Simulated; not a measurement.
Consider the ligand exchange at a B–O bond: `O[B-]1(Cl)OC=CC=[O+]1` + H₂S → `OB(S)Cl` + `O=C/C=C\O`.

Computed with an electronic-structure code on PBE0-D4/def2-TZVP structures; ΔE is electronic, products minus reactants. CCSD(T)/CBS is the MP2 limit (def2-TZVPP, def2-QZVPP) plus CCSD(T) − MP2 in def2-TZVPP, frozen cores. This one scheme is used for every species. DFT in def2-TZVPP. One conformer a species, not always the lowest.

`O[B-]1(Cl)OC=CC=[O+]1`:

```xyz
12

O    -1.071    1.861    1.137
B    -0.890    0.610    0.578
Cl   -2.343   -0.539    0.679
O     0.277   -0.094    1.253
C     1.087   -0.827    0.604
C     1.110   -0.911   -0.777
C     0.303   -0.020   -1.461
O    -0.540    0.745   -0.896
H    -1.949    1.978    1.501
H     1.811   -1.366    1.214
H     1.821   -1.537   -1.291
H     0.384    0.100   -2.541
```

H₂S:

Z-matrix (Å, degrees):
```
S
H 1 1.341
H 1 1.341 2 92.3
```

`OB(S)Cl`:

```xyz
6

O     0.210    0.276    1.093
B     0.216   -0.186   -0.174
S    -1.132    0.172   -1.312
Cl    1.558   -1.172   -0.775
H     0.987    0.014    1.595
H    -1.838    0.896   -0.427
```

`O=C/C=C\O`:

Z-matrix (Å, degrees):
```
C
C 1 1.428
O 1 1.235 2 123.3
H 1 1.103 2 117.8 3 -180.0
C 2 1.361 1 118.6 3 0.0
H 2 1.080 1 120.8 3 -180.0
O 5 1.306 2 123.5 1 -0.0
H 5 1.088 2 122.4 1 180.0
H 7 1.010 5 105.2 2 -0.0
```

CCSD(T)/CBS gives +0.61 eV.

Another level gave +0.57 eV. Which?
A. ωB97M-V/def2-TZVPP
B. PBE/def2-TZVPP
C. revPBE/def2-TZVPP
D. r2SCANh/def2-TZVPP

D. r2SCANh 0.57, ωB97M-V 0.64, PBE 0.35, revPBE 0.25 eV.

Largest T1 diagnostic among the species: 0.018.

From PBE to PBE0 (25 % exact exchange), in def2-TZVPP and without D4, ΔE moves by +0.14 eV. Leaving LDA and LC-ωPBE aside and taking each functional with its dispersion term where it has one, the values, not all of them listed here, spread over 0.29 eV, from PBE-D4 to BHLYP-D4. LDA lies +0.25 eV from PBE without D4.

CCSD(T)/CBS has its own doubt, a few kJ/mol and more with outer-core shells, so smaller differences from it don't rank the levels.

Wall-clock times of runs on species here (3 to 12 atoms): PBE-D4/def2-TZVPP single point (4 runs), 0.2 to 2.3 s each on 2 to 8 threads; PBE0-D4/def2-TZVPP single point (4 runs), 0.25 to 2.7 s each on 2 to 8 threads; B97M-V/def2-TZVPP single point (4 runs), 0.55 to 9 s each on 2 to 8 threads; CCSD(T)/def2-QZVPP single point, 8 s on 2 threads; PBE0-D4/def2-TZVP relaxation (4 runs), 0.6 to 75 s each on 2 to 8 threads; PBE0-D4/def2-TZVP vibrational analysis (4 runs), 2.9 s to 2.8 min each on 2 to 8 threads. The processor was AMD EPYC 7B13 (where recorded). Some hosts were shared, so the times are rough. The program was a development build.
